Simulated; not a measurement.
Polarisabilities and homonuclear dispersion coefficients (atomic units). All-electron calculation, scalar-relativistic Kohn-Sham, PBE, spin-polarised, spherical densities, finite nucleus; open shells are filled with parallel spins first (spin-orbit coupling, left out, can overturn this in heavy ions); Fermi nuclear charge, rms radius of each element as measured or else 0.836 A^(1/3) + 0.57 fm. Program: a radial shooting solver on a logarithmic mesh with Libxc functionals. Response by self-consistent Sternheimer equations with the Hartree and adiabatic LDA kernel, the relativistic mass of each level held fixed and spin-orbit coupling left out. For heavy and open-shell atoms this level of theory can miss by tens of per cent. "Uncoupled" leaves out the induced potential. Quadrupole and octupole values are given only where no p, d or f shell is open.

species      configuration  alpha1 (bohr^3)  alpha1, uncoupled  alpha2 (bohr^5)  alpha3 (bohr^7)      C6      C8  recommended alpha1
Ga+          [Ar] 3d10 4s2            17.19              30.30            77.76            656.9   86.77    2315                   -
I        [Kr] 4d10 5s2 5p5            34.51              55.70                -                -   375.0       -        32.9 +/- 1.3
Rb+                   [Kr]            9.471              14.84            38.74            340.8   57.56    1284                   -
Fm3+             [Rn] 5f11            6.903              15.13                -                -   48.52       -                   -
Po                [Hg] 6p4            49.41              77.22                -                -       -       -            44 +/- 4
He+                    1s1           0.3119             0.3095           0.2981           0.7256  0.1162  0.6267                   -
Mo            [Kr] 4d5 5s1            74.29              126.3                -                -   774.2       -            87 +/- 6
W        [Xe] 4f14 5d4 6s2            69.15              140.5                -                -   840.0       -           68 +/- 15

Recommended values: Schwerdtfeger and Nagle, table of static dipole polarisabilities (2023 update), measured or computed.

Timing: 8 timed runs behind this took 0.08 to 2.3 s of wall time each (median 1.8 s), on one thread (processor not recorded).
